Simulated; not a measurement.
A set of 12 reactions (isomerisation), with CCSD(T)/CBS values in kJ/mol:

```json
{"reaction": "`[SiH3]C[NH][GaH2]` → `C[SiH](N)[GaH2]`", "ΔE": "-89.1"}
{"reaction": "`FC/C=C/C(F)F` → `FC1CCC1(F)F`", "ΔE": "-1.7"}
{"reaction": "`CC(N)C=N` → `C/N=C\\CN`", "ΔE": "45.0"}
{"reaction": "`BC(C)CC` → `BC(C)(C)C`", "ΔE": "-3.4"}
{"reaction": "`[SiH3]N[SiH2][GaH2]` → `[SiH3][N]([SiH3])[GaH2]`", "ΔE": "-47.4"}
{"reaction": "`C[O][Al]([F])[SiH3]` → `[CH3][AlH][SiH](O)F`", "ΔE": "13.9"}
{"reaction": "`CC(N)C=N` → `CNC(C)=N`", "ΔE": "-37.7"}
{"reaction": "`CBCCCl` → `BC(Cl)CC`", "ΔE": "37.4"}
{"reaction": "`FC/C=C/C(F)F` → `FC1[C@@H](F)C[C@@H]1F`", "ΔE": "40.5"}
{"reaction": "`N=C1CC1N` → `C=NC(C)=N`", "ΔE": "-112.1"}
{"reaction": "`O=C[SiH2][SiH](O)Cl` → `Cl[SiH]1CO[SiH2]O1`", "ΔE": "-290.2"}
{"reaction": "`[SiH3][SiH2]B1C[SiH2]1` → `[SiH3]B1C[SiH]1[SiH3]`", "ΔE": "-4.4"}
```

Calculated with an electronic-structure code (gas phase, PBE0-D4/def2-TZVP geometries, no zero-point term in ΔE). CBS: MP2 limit from def2 TZ/QZ plus the TZ coupled-cluster correction, frozen cores. Double bonds are as drawn, so ΔE can hold a change between cis and trans. DFT in def2-TZVPP. B3LYP here is the variant with VWN-RPA as its local correlation; programs differ in this. For Ga outer-core shells are correlated without core-valence functions, which leaves a few kJ/mol of doubt a bond. Scalar relativity is left out up to krypton. Each species was taken in one conformer, which may not be the lowest. Close contacts that the SMILES don't draw, and that count in the energies: Cl···B 2.13 Å in `BC(Cl)CC`.

Task: Give the mean, mean absolute and largest difference (level minus CCSD(T)/CBS, kJ/mol) for: PBE-D4, r2SCAN-D4, PBE0-D4, B3LYP-D4, ωB97X-V, PBE0, B3LYP, MP2/def2-TZVPP, SCS-MP2/def2-TZVPP, CCSD(T)/def2-TZVPP, HF/def2-QZVPP, SCS-MP2/def2-QZVPP, HF/CBS(def2), CCSD/CBS(def2). (Estimate.)

Result: Computed: 
```csv
level,mean,mean absolute,largest
PBE-D4,3.6,9.9,41.9
r2SCAN-D4,0.3,4.9,-15.8
PBE0-D4,0.5,8.6,17.9
B3LYP-D4,3.1,7.0,18.1
ωB97X-V,-0.9,5.6,-14.6
PBE0,1.3,9.2,18.5
B3LYP,4.7,9.2,24.1
MP2/def2-TZVPP,-2.5,4.3,-12.3
SCS-MP2/def2-TZVPP,-0.9,3.2,-12.5
CCSD(T)/def2-TZVPP,0.7,2.1,5.4
HF/def2-QZVPP,1.5,10.3,19.6
SCS-MP2/def2-QZVPP,-1.3,2.8,-11.6
HF/CBS(def2),1.5,10.4,19.6
CCSD/CBS(def2),0.2,1.5,5.3
```

The largest T1 diagnostic in the set is 0.015, for `[SiH3]B1C[SiH]1[SiH3]` (customary mark 0.02).

CCSD(T)/CBS is a level of theory with its own doubt, and the functionals carry their triple-zeta basis error, so these figures describe this set and don't rank the functionals.

Wall times of runs on species here (11 to 16 atoms): PBE-D4/def2-TZVPP single point (22 runs), 1.2 to 5 s each; r2SCAN-D4/def2-TZVPP single point (22 runs), 2 to 9 s each; B3LYP-D4/def2-TZVPP single point (22 runs), 2.1 to 11 s each; MP2/def2-QZVPP single point (22 runs), 12 to 63 s each; PBE0-D4/def2-TZVP relaxation (22 runs), 20 s to 2.3 min each; CCSD(T)/def2-TZVPP single point (22 runs), 32 s to 19 min each. They ran on 4 threads of various AMD EPYC, Arm Neoverse and Intel Xeon processors. The hosts were shared, so the times are rough. The program was a development build.
